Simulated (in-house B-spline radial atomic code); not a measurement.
Atomic self-consistent-field run: Rb6+. Computed with a radial B-spline atomic code at the basis-set limit: scalar-relativistic (X2C) PBE, spin-polarised, spherical fractional occupations, Fermi nucleus of rms radius 4.2036 fm.

Command:
```bash
python run_scf.py task.json out
```
Settings (nuclear radius in fm, mass in u):
```
Z                37
configuration    [Ar] 3d10 4s2 4p1
hamiltonian      x2c
method           pbe,pbe
spin_polarised   True
nucleus          fermi
rms_radius       4.2036
atomic_mass      84.91179
speed_of_light   137.035999084
```

Output (hartree, bohr):
```
 radial grid: 67 intervals, B-splines of order 8, outer radius 15.5224 bohr

 iter        energy (Eh)    residual
    1       -2961.631488    6.47e-01
    2       -2965.890597    6.24e-01
    3       -2970.419848    8.90e-02
    4       -2970.540033    1.52e-02
    5       -2970.541970    7.51e-03
    6       -2970.542751    1.78e-03
    7       -2970.542788    3.91e-05
    8       -2970.542788    3.27e-06
    9       -2970.542788    4.82e-08

 total energy                     -2970.54279
 kinetic                            3055.3307
 electron-nucleus                  -7070.7816
 Hartree                            1143.4271
 exchange-correlation                -98.5191

 orbital      occ     eigenvalue          <r>       <r^2>       <1/r>       r_max
 1s up      1.000      -555.2022    0.0398519  0.00215132     38.8645     0.02577
 1s down    1.000      -555.1973    0.0398516  0.00215129     38.8647     0.02577
 2s up      1.000       -77.0684     0.177471   0.0371987      8.6059      0.1495
 2s down    1.000       -77.0657     0.177469   0.0371975     8.60584      0.1495
 2p up      3.000       -68.7185     0.154897   0.0293649     8.25983      0.1194
 2p down    3.000       -68.7138     0.154899   0.0293652     8.25966      0.1194
 3s up      1.000       -14.2272     0.509356    0.297999     2.84605      0.4507
 3s down    1.000       -14.2205     0.509221    0.297782     2.84633      0.4507
 3p up      3.000       -11.5429     0.516879    0.312032     2.66779       0.446
 3p down    3.000       -11.5351     0.516616    0.311615     2.66854       0.446
 3d up      5.000        -7.0975     0.519786    0.329319     2.40624       0.392
 3d down    5.000        -7.0883     0.518844    0.327809     2.40878       0.392
 4s up      1.000        -4.0464      1.30342     1.90921     1.04014       1.194
 4s down    1.000        -3.9817      1.30249     1.90869     1.04298       1.189
 4p up      1.000        -3.3382      1.42217      2.2835    0.937751       1.293
```


One-electron X2C: radii and densities carry no picture-change correction, so inner-shell <1/r> comes out high (for 1s by about 2 % at Z = 33, 5 % at 54, 10 % at 75, 30 % at 118) and <r> low.

A run of the calculation behind this took 0.31 s of wall time on one thread (processor not recorded).
